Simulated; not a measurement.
# Relaxing a trial structure of CH6ClInSn

The starting geometry of this gas-phase singlet was optimised with GFN2-xTB.

```xyz
10

C    -1.3801    0.8821    0.8728
Cl   -0.0973   -2.1984   -0.0510
In    1.5313   -0.8528   -1.3343
Sn    0.2035   -0.4422    1.7459
H    -2.3788    0.4876    1.0837
H     2.8550   -1.8495   -1.6001
H    -1.2616    0.9261   -0.2147
H     1.7788    0.2499    0.1390
H    -1.3332    1.9019    1.2626
H     0.6275   -0.0787   -2.5142
```

Q: Predict what it relaxes into with B3LYP-D3(BJ)/def2-SVP.

A: A new bond forms, giving a structure with Cl2 bridging In3 and Sn4, H8 bridging In3 and Sn4, given below by its coordinates. Contacts that close: Sn4–H8 (2.35 → 2.00 Å).

The energy falls by 0.34 eV over 17 steps:

| step | E − E(last) (eV) |
| --- | --- |
| 1 | 0.336 |
| 3 | 0.023 |
| 5 | 0.003 |
| 6 | 0.002 |
| 8 | 0.001 |
| 10 | 0.000 |
| 12 | 0.000 |
| 13 | 0.000 |
| 15 | 0.000 |
| 17 | 0.000 |

Final geometry (Å):

```xyz
10

C    -1.3103    0.8542    0.7977
Cl   -0.1683   -2.3354   -0.0898
In    1.4947   -0.8128   -1.3833
Sn    0.2628   -0.4242    1.7156
H    -2.2863    0.5888    1.2351
H     2.9445   -1.7260   -1.4856
H    -1.3635    0.7232   -0.2926
H     1.5652    0.1275    0.3078
H    -1.1053    1.9140    1.0246
H     0.5117    0.1166   -2.4400
```

Frequencies at the end are all real (lowest 65 cm⁻¹). Atoms past krypton carry core potentials, without spin–orbit terms. Run with an electronic-structure code, 85 s on 2 threads of Intel(R) Xeon(R) Platinum 8488C (Sapphire Rapids), with other jobs on the host.
